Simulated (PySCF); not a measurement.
Isomers of C4H13GeN, from PySCF, PBE0-D3(BJ)/def2-SVP geometry optimisation, gas phase. One conformer each, no zero-point energy, no frequencies.

**Question.** Which isomer lies lower at this level?
A. GeH2Me(NHiPr), `[H][Ge]([H])([CH3])[NH]C(C)C`: A = 4782, B = 1221, C = 1130 MHz, dipole 0.91 D
B. `[H][Ge]([H])([H])[N](CC)CC` (GeH3(NEt2)): A = 2529, B = 1575, C = 1080 MHz, dipole 0.57 D

**Answer.** A. That is `[H][Ge]([H])([CH3])[NH]C(C)C` (GeH2Me(NHiPr)), 12.9 kcal/mol below the other.

| SMILES | mapped SMILES | E (Eh) | relative (kcal/mol) | relative (kJ/mol) | dipole (D) |
| --- | --- | --- | --- | --- | --- |
| [H][Ge]([H])([CH3])[NH]C(C)C | – | -2291.08723 | 0.0 | 0.0 | 0.91 |
| [H][Ge]([H])([H])[N](CC)CC | – | -2291.06675 | 12.9 | 53.8 | 0.57 |

Timing: of two timed runs behind this (PBE0-D3(BJ)/def2-SVP geometry optimisation), the shorter took 69 s of wall time and the longer 4.2 min, on one thread of Arm Neoverse V1 or Intel Xeon at 2.5 GHz. Shared hosts.
